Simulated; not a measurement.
Program: an electronic-structure code. Geometries: PBE0-D4/def2-TZVP. ΔE: electronic, gas phase. CCSD(T)/CBS is the MP2 limit (def2-TZVPP, def2-QZVPP) plus CCSD(T) − MP2 in def2-TZVPP, frozen cores. This one scheme is used for every species. One conformer a species, not always the lowest.

`CC(C)O[Si]Cl` → `O[Si]Cl` + `C=CC`  (alkene loss)

```tsv
species	CCSD(T)/CBS(def2) energy (Eh)
`CC(C)O[Si]Cl`	-942.47258
`O[Si]Cl`	-824.69782
`C=CC`	-117.74610
```

(1) Work out ΔE.

Largest T1 diagnostic among the species: 0.014.

## Answers

(1) ΔE = (-824.69782) + (-117.74610) − (-942.47258) = 0.02866 Eh = +75.2 kJ/mol.

In def2-TZVPP, CCSD(T) changes the Hartree–Fock value by +24.2 kJ/mol (the triples alone add +2.4 kJ/mol) and MP2 changes it by +30.5 kJ/mol. Leaving LDA and LC-ωPBE aside and taking each functional with its dispersion term where it has one, the values, not all of them listed here, spread over 24.1 kJ/mol, from B2PLYP to ωB97X-V. LDA lies +46.7 kJ/mol from PBE without D4. From BLYP to BHLYP (50 % exact exchange), in def2-TZVPP and without D4, ΔE moves by +28.0 kJ/mol.

Wall times of runs on species here (4 to 13 atoms): PBE0-D4/def2-TZVPP single point (3 runs), 1.1 to 4.7 s each on 2 to 4 threads; CCSD(T)/def2-QZVPP single point, 39 s on 2 threads. The processor was Arm Neoverse V2 (where recorded). Some hosts were shared, and the program was a development build.
